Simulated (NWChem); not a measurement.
|  | SMILES | formula | geometry optimised at |
|---|---|---|---|
| A | O[SiH](O)[GeH3] | GeSiH6O2 | PBE-D3(BJ)/def2-SVP |
| B | C[SiH2]Cl | CH5ClSi | PBE-D3(BJ)/def2-SVP |
| C | [CH3][V]([F])([F])=[S] | CH3F2SV | PBE0/def2-SVP |
| D | FC=C1COC1 | C4H5FO | B3LYP/6-31G* (spherical d) |

Question: Rank by dipole moment, lowest first, as NWChem gives it at B3LYP/6-31G*. Flexible species stand in one conformer each, which need not be the lowest.

Answer: D (1.47 D), C (1.92 D), B (2.29 D), A (3.11 D)
